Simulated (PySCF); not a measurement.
H₇Ge₃, charge +1, singlet, geometry from GFN2-xTB (a state made from the parent by changing its charge), atoms displaced at random by about 0.03 Å a coordinate; HF/STO-3G, gradient in PySCF.

Here is a job for PySCF.
```python
from pyscf import gto, scf

mol = gto.M(
    atom='''
Ge    2.40605867    0.35206301    0.19707102
Ge    0.01462325   -0.21050114   -0.38359381
Ge   -2.35966233   -0.04845408    0.17099794
H     2.98544520   -1.07599068    0.51311694
H     2.39411633    1.21746639    1.43139710
H     3.00003934    0.98385948   -1.02560293
H     0.06905857   -1.07329693   -1.73264103
H    -2.88874219   -1.44579810    0.30616021
H    -3.05545340    0.65472225   -0.95459446
H    -2.52748562    0.70421150    1.45407953
''',
    basis='sto-3g',
    charge=1,
    verbose=4,
)

mf = scf.RHF(mol)
mf.kernel()
g = mf.nuc_grad_method()
grad = g.kernel()
```

**Question.** What does PySCF print? Leave out banner, timings and long lists.

**Answer.** 
```
PySCF version 2.14.0

[INPUT] verbose = 4
[INPUT] num. atoms = 10
[INPUT] num. electrons = 102
[INPUT] charge = 1
[INPUT] spin (= nelec alpha-beta = 2S) = 0
[INPUT] symmetry False subgroup None
[INPUT] Mole.unit = angstrom
[INPUT] Symbol           X                Y                Z      unit          X                Y                Z       unit  Magmom
[INPUT]  1 Ge     2.406058670000   0.352063010000   0.197071020000 AA    4.546791925935   0.665302667490   0.372410254889 Bohr   0.0
[INPUT]  2 Ge     0.014623250000  -0.210501140000  -0.383593810000 AA    0.027633937551  -0.397789503509  -0.724887243978 Bohr   0.0
[INPUT]  3 Ge    -2.359662330000  -0.048454080000   0.170997940000 AA   -4.459115550153  -0.091564940818   0.323139274465 Bohr   0.0
[INPUT]  4 H      2.985445200000  -1.075990680000   0.513116940000 AA    5.641673787897  -2.033327697785   0.969650486475 Bohr   0.0
[INPUT]  5 H      2.394116330000   1.217466390000   1.431397100000 AA    4.524224174049   2.300678042963   2.704948494497 Bohr   0.0
[INPUT]  6 H      3.000039340000   0.983859480000  -1.025602930000 AA    5.669252715521   1.859224962257  -1.938108650251 Bohr   0.0
[INPUT]  7 H      0.069058570000  -1.073296930000  -1.732641030000 AA    0.130501783854  -2.028237248036  -3.274217018884 Bohr   0.0
[INPUT]  8 H     -2.888742190000  -1.445798100000   0.306160210000 AA   -5.458931583576  -2.732162440417   0.578558947139 Bohr   0.0
[INPUT]  9 H     -3.055453400000   0.654722250000  -0.954594460000 AA   -5.773970112371   1.237245740159  -1.803922089427 Bohr   0.0
[INPUT] 10 H     -2.527485620000   0.704211500000   1.454079530000 AA   -4.776255605577   1.330766868769   2.747812075036 Bohr   0.0

nuclear repulsion = 690.646038387065
number of shells = 31
number of NR pGTOs = 183
number of NR cGTOs = 61
basis = sto-3g
ecp = {}

******** <class 'pyscf.scf.hf.RHF'> ********
method = RHF
initial guess = minao
damping factor = 0
level_shift factor = 0
DIIS = <class 'pyscf.scf.diis.CDIIS'>
diis_start_cycle = 1
diis_space = 8
diis_damp = 0
SCF conv_tol = 1e-09
SCF conv_tol_grad = None
SCF max_cycles = 50
direct_scf = True
direct_scf_tol = 1e-13
Set gradient conv threshold to 3.16228e-05
Initial guess from minao.
init E= -6150.68073721453
  HOMO = -0.748590661237833  LUMO = -0.529629908854763  gap/eV = 5.95823
cycle= 1 E= -6159.09192295534  delta_E= -8.41  |g|= 0.557  |ddm|= 3.29
  HOMO = -0.460530121364758  LUMO = -0.0519860855963714  gap/eV = 11.11705
cycle= 2 E= -6159.20299746786  delta_E= -0.111  |g|= 0.0536  |ddm|= 0.946
  HOMO = -0.524080339819377  LUMO = -0.10295327944578  gap/eV = 11.45945
cycle= 3 E= -6159.20490737707  delta_E= -0.00191  |g|= 0.0153  |ddm|= 0.118
  HOMO = -0.523555230556389  LUMO = -0.0975654542326946  gap/eV = 11.59177
cycle= 4 E= -6159.20510389191  delta_E= -0.000197  |g|= 0.00207  |ddm|= 0.0451
  HOMO = -0.524125702268398  LUMO = -0.0984321243651367  gap/eV = 11.58371
cycle= 5 E= -6159.20510753725  delta_E= -3.65e-06  |g|= 0.000406  |ddm|= 0.00595
  HOMO = -0.524076643764648  LUMO = -0.0982723913497859  gap/eV = 11.58672
cycle= 6 E= -6159.2051076851  delta_E= -1.48e-07  |g|= 8.38e-05  |ddm|= 0.00123
  HOMO = -0.524077514704309  LUMO = -0.0982766311371109  gap/eV = 11.58663
cycle= 7 E= -6159.2051076922  delta_E= -7.1e-09  |g|= 2.18e-05  |ddm|= 0.000274
  HOMO = -0.524077955563452  LUMO = -0.0982777962104222  gap/eV = 11.58661
cycle= 8 E= -6159.20510769289  delta_E= -6.88e-10  |g|= 6.57e-06  |ddm|= 8.3e-05
  HOMO = -0.524078053334393  LUMO = -0.0982778387852304  gap/eV = 11.58661
Extra cycle  E= -6159.20510769295  delta_E= -6.18e-11  |g|= 3.82e-06  |ddm|= 1.54e-05
converged SCF energy = -6159.20510769295

******** <class 'pyscf.grad.rhf.Gradients'> for <class 'pyscf.scf.hf.RHF'> ********
unit = Eh/Bohr
--------------- RHF gradients ---------------
         x                y                z
0 Ge    -0.0063970221     0.0213957658    -0.0169496939
1 Ge    -0.0121080051     0.0268458238     0.0486823849
2 Ge     0.0247032682    -0.0043762137    -0.0133378143
3 H     0.0180894446    -0.0451731676     0.0117492803
4 H     0.0001158327     0.0158941374     0.0265973113
5 H     0.0133797466     0.0117548059    -0.0220759895
6 H     0.0009222030    -0.0276324388    -0.0436724098
7 H    -0.0149279911    -0.0232176817     0.0035661929
8 H    -0.0179883920     0.0117259664    -0.0171624971
9 H    -0.0057890849     0.0127830025     0.0226032352
----------------------------------------------
```
